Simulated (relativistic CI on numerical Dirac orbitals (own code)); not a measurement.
**Line list: Electric-dipole lines, Og CV**

Calculated at this level of theory: Dirac-Coulomb-Breit CI, KLI orbitals optimised for each configuration, a model potential for QED, unscaled Slater integrals (own radial code, finite nucleus).

Configurations in the expansion (outside the closed core [Ne]): 3s2.3p2, 3s2.3p.3d, 3s.3p3, 3s2.3d2, 3p4, 3s.3p2.3d, 3p2.3d2, 3s.3p.3d2, 3p3.3d, 3s2.3d.4s, 3s2.3p.4s, 3s2.3d.4p, 3s2.3p.4p, 3s.3p.3d.4s, 3s2.3p.4d, 3s2.3p.4f, 3p3.4s, 3s.3p.3d.4p, 3s.3p2.4s, 3p3.4p, 3s2.4s2, 3s.3p2.4p, 3p2.3d.4s, 3s2.3p.5s, 3s2.4s.4p, 3s.3p2.4d, 3p2.3d.4p, 3s2.3p.5p, 3s.3p2.4f, 3s2.3p.5d, 3s2.4p2, 3s2.3p.5f, 3s2.3p.5g, 3s.3p.4s2, 3s2.3p.6s, 3s.3p.4s.4p. Levels of other configurations are missing.

| λ vac (nm) | Lower | Upper | A (s⁻¹) | E lower (Ry) | E upper (Ry) |
| --- | --- | --- | --- | --- | --- |
| 0.14226 | 3s.3p3 3P°_2 [4] | 3s.3p2.4d 3D_3 [155] | 8.26e+14 | 323.710 | 964.268 |
| 0.14245 | 3s2.3p2 1D_2 [3] | 3s2.3p.4d 3F°_3 [136] | 8.55e+14 | 300.579 | 940.285 |
| 0.14728 | 3s2.3p.3d 3F°_2 [6] | 3s2.3p.4f 3G_3 [140] | 1.81e+15 | 328.590 | 947.318 |
| 0.14750 | 3s.3p2.3d 3D_1 [8] | 3s.3p2.4f 3F°_2 [158] | 1.66e+15 | 353.498 | 971.301 |
| 0.14771 | 3s.3p2.3d 3D_2 [9] | 3s.3p2.4f 3F°_3 [159] | 1.83e+15 | 354.624 | 971.565 |
| 0.15858 | 3s2.3p.3d 3P°_2 [10] | 3s2.3p.4f 3D_3 [146] | 1.67e+15 | 382.201 | 956.860 |
| 0.15861 | 3s2.3p.3d 3F°_3 [11] | 3s2.3p.4f 3G_4 [149] | 1.02e+15 | 382.621 | 957.167 |
| 0.15866 | 3s.3p2.3d 3D_3 [12] | 3s.3p2.4f 3F°_4 [162] | 1.82e+15 | 406.374 | 980.722 |
| 0.15908 | 3s.3p2.3d 3D_2 [13] | 3s.3p2.4f 3F°_3 [165] | 1.74e+15 | 408.594 | 981.431 |
| 0.27127 | 3s.3p2.3d 3D_2 [9] | 3s.3p.3d2 3D°_2 [57] | 5.63e+14 | 354.624 | 690.556 |
| 0.27127 | 3s2.3p2 3P_0 [1] | 3s2.3p.3d 3D°_1 [7] | 6.18e+14 | 0.000 | 335.926 |
| 0.27143 | 3s2.3p2 3P_1 [2] | 3s2.3p.3d 3P°_1 [24] | 5.04e+14 | 299.661 | 635.383 |
| 0.27189 | 3s.3p3 1P°_1 [5] | 3s.3p2.3d 3D_1 [40] | 5.98e+14 | 326.873 | 662.039 |
| 0.27198 | 3s2.3p.3d 3F°_3 [11] | 3s2.3d2 1G_4 [77] | 4.39e+14 | 382.621 | 717.676 |
| 0.27211 | 3s.3p2.3d 3D_3 [12] | 3s.3p.3d2 3F°_4 [96] | 4.71e+14 | 406.374 | 741.257 |
| 0.27225 | 3s2.3p2 1D_2 [3] | 3s2.3p.3d 3D°_2 [23] | 4.77e+14 | 300.579 | 635.302 |
| 0.27230 | 3s.3p3 3P°_2 [4] | 3s.3p2.3d 3D_2 [38] | 4.12e+14 | 323.710 | 658.362 |
| 0.27287 | 3s.3p2.3d 3D_3 [12] | 3s.3p.3d2 5D°_3 [94] | 3.86e+14 | 406.374 | 740.325 |
| 0.27333 | 3s2.3p2 1D_2 [3] | 3s2.3p.3d 3F°_3 [22] | 2.77e+14 | 300.579 | 633.974 |
| 0.27458 | 3s2.3p.3d 3D°_1 [7] | 3s2.3d2 3F_2 [42] | 6.42e+14 | 335.926 | 667.805 |

Terms are leading LS components. Brackets give the number of a level in order of energy, since labels repeat. The list gives strong lines, with weight on those to low levels, without lines whose two gauges differ by over a factor of 2.5, among the lowest 400 of 1096 levels, so that lines to higher ones, which can be the strongest, are missing. Levels whose partners in the same complex of configurations lie outside the list can be far off, and so can their lines. Rates are taken at the computed energies, electric ones in the length gauge.

At this charge energies of transitions that change n are usually good to better than 1 %, and those within a shell (Δn = 0) to a few per cent.

LS names give the leading component of a level, which can be under half, so a name can repeat, a term be missing and a line seem to break the LS rules.

Cost: the run behind this took 2.6 s of wall time on one thread (processor not recorded).
